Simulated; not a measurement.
Input:

```yaml
crystal:
  periodic: [false, false, false]
  atoms:
    - { symbol: B, position_ang: [0.150341, -0.71964, 0.088073] }
    - { symbol: H, position_ang: [-0.192622, -1.867765, 0.199234] }
    - { symbol: O, position_ang: [1.128939, -0.264059, -0.723356] }
    - { symbol: H, position_ang: [1.579742, -0.943983, -1.253034] }
    - { symbol: F, position_ang: [-0.489365, 0.21958, 0.83529] }
    - { symbol: F, position_ang: [-0.192698, 2.977841, 1.155342] }
    - { symbol: H, position_ang: [-0.271837, 2.048326, 1.023951] }
basis:
  gaussian: { orbitals: def2-SVPD }
hamiltonian:
  xc: blyp
neb:
  order_check: false
  images: 7
  f_tol: 0.2
  max_iterations: 60
  final_atoms:
    - { symbol: B, position_ang: [0.24641892, 0.76323884, -0.48715368] }
    - { symbol: H, position_ang: [-0.37418555, -0.83397224, 2.13437572] }
    - { symbol: O, position_ang: [1.42780103, 0.14616176, -0.74268797] }
    - { symbol: H, position_ang: [1.34789203, -0.68534862, -1.24132827] }
    - { symbol: F, position_ang: [-0.9358307, 0.26349341, -0.90266937] }
    - { symbol: F, position_ang: [0.24157253, 1.91650972, 0.19163365] }
    - { symbol: H, position_ang: [-0.24116825, -0.11978288, 2.37332993] }
  initial_path:
    images:
      - { positions_ang: [[0.150341, -0.71964, 0.088073], [-0.192622, -1.867765, 0.199234], [1.128939, -0.264059, -0.723356], [1.579742, -0.943983, -1.253034], [-0.489365, 0.21958, 0.83529], [-0.192698, 2.977841, 1.155342], [-0.271837, 2.048326, 1.023951]] }
      - { positions_ang: [[0.10890146, -0.5381065, 0.06957351], [-0.09976117, -1.43126085, 0.53352157], [1.12331015, -0.16904806, -0.75077572], [1.53818884, -0.90959112, -1.21643172], [-0.6750448, 0.16816412, 0.50203516], [-0.12612426, 2.60735824, 1.02773769], [-0.15697023, 1.72278416, 1.15983952]] }
      - { positions_ang: [[0.06746192, -0.35657299, 0.05107403], [-0.00690034, -0.99475669, 0.86780913], [1.11768131, -0.07403712, -0.77819545], [1.49663569, -0.87519925, -1.17982945], [-0.86072461, 0.11674824, 0.16878032], [-0.05955052, 2.23687549, 0.90013338], [-0.04210345, 1.39724232, 1.29572803]] }
      - { positions_ang: [[0.02602239, -0.17503949, 0.03257454], [0.08596049, -0.55825254, 1.2020967], [1.11205246, 0.02097382, -0.80561517], [1.45508253, -0.84080737, -1.14322717], [-1.04640441, 0.06533237, -0.16447452], [0.00702322, 1.86639273, 0.77252908], [0.07276332, 1.07170048, 1.43161655]] }
      - { positions_ang: [[-0.01541715, 0.00649401, 0.01407506], [0.17882132, -0.12174839, 1.53638426], [1.10642362, 0.11598476, -0.83303489], [1.41352937, -0.80641549, -1.1066249], [-1.23208422, 0.01391649, -0.49772936], [0.07359696, 1.49590997, 0.64492477], [0.1876301, 0.74615865, 1.56750506]] }
      - { positions_ang: [[0.05004186, 0.19568022, -0.11123213], [0.0405696, -0.29980435, 1.68588212], [1.18676797, 0.12352901, -0.81044816], [1.39712004, -0.77614877, -1.14030074], [-1.15802084, 0.07631072, -0.59896436], [0.11559085, 1.60105991, 0.53160199], [0.08043051, 0.52967326, 1.76896128]] }
      - { positions_ang: [[0.11550088, 0.38486643, -0.23653931], [-0.09768212, -0.47786031, 1.83537999], [1.26711232, 0.13107326, -0.78786143], [1.3807107, -0.74588205, -1.17397658], [-1.08395746, 0.13870495, -0.70019936], [0.15758475, 1.70620985, 0.41827921], [-0.02676907, 0.31318788, 1.97041749]] }
      - { positions_ang: [[0.1809599, 0.57405263, -0.3618465], [-0.23593384, -0.65591627, 1.98487785], [1.34745668, 0.13861751, -0.7652747], [1.36430137, -0.71561534, -1.20765243], [-1.00989408, 0.20109918, -0.80143437], [0.19957864, 1.81135979, 0.30495643], [-0.13396866, 0.0967025, 2.17187371]] }
      - { positions_ang: [[0.24641892, 0.76323884, -0.48715368], [-0.37418555, -0.83397224, 2.13437572], [1.42780103, 0.14616176, -0.74268797], [1.34789203, -0.68534862, -1.24132827], [-0.9358307, 0.26349341, -0.90266937], [0.24157253, 1.91650972, 0.19163365], [-0.24116825, -0.11978288, 2.37332993]] }
```

Command:

```bash
$ dft run input.yaml --threads 2 --pin off --max-ram 3072MiB --backend cpu --events-out ev --progress --plain --runs-dir out
```

Hardware: 2 threads of Arm Neoverse V2, with other jobs on the host.

Question: Roughly how long does this run take, and how much memory?

Answer: 2.7 min, with a peak of 0.12 GiB, for 17 band iterations.
